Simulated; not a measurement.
All-electron atom: Th+ in [Rn] 7s2 7d1 (not the ground configuration). Method: scalar-relativistic Kohn-Sham, PBE, spin-polarised, spherical densities, finite nucleus; open shells are filled with parallel spins first (spin-orbit coupling, left out, can overturn this in heavy ions); Fermi nuclear charge, rms radius 5.7848 fm; computed with a radial shooting solver on a logarithmic mesh with Libxc functionals.

Local quantities along the radius. ELF = 1/(1 + alpha^2) is the electron localisation function; alpha = (tau - tau_W)/tau_unif compares the Pauli kinetic energy density with that of the uniform gas (summed over spins). tau is taken from the large components.

```
   r/bohr * ELF (the largest magnitude, 1, reaches the edge; | marks zero)
0.0005596 |                                                      *
0.0007831 |                                                      *
 0.001096 |                                                      *
 0.001533 |                                                      *
 0.002146 |                                                      *
 0.003003 |                                                      *
 0.004202 |                                                      *
  0.00588 |                                                     *
 0.008228 |                                                   *
  0.01151 |                                          *
  0.01611 |                       *
  0.02254 |                   *
  0.03155 |                                 *
  0.04415 |                                        *
  0.06177 |                          *
  0.08644 |                    *
    0.121 |                                     *
   0.1693 |                          *
   0.2369 |                    *
   0.3315 |                                      *
   0.4638 |                      *
    0.649 |                         *
   0.9082 |                                *
    1.271 |                    *
    1.778 |                                  *
    2.489 |                *
    3.482 |               *
    4.873 |    *
    6.819 |    *
    9.542 |  *
    13.35 *
    18.69 *
```

On this mesh the ELF has minima near r = 0.019, 0.073, 0.20, 0.55, 1.3, 2.9 bohr, which separate the shells, and maxima near 0.044 (0.74), 0.12 (0.69), 0.33 (0.72), 0.77 (0.65), 1.8 (0.63), 3.5 (0.30).

The calculation behind this took 0.44 s of wall time on one thread (processor not recorded).
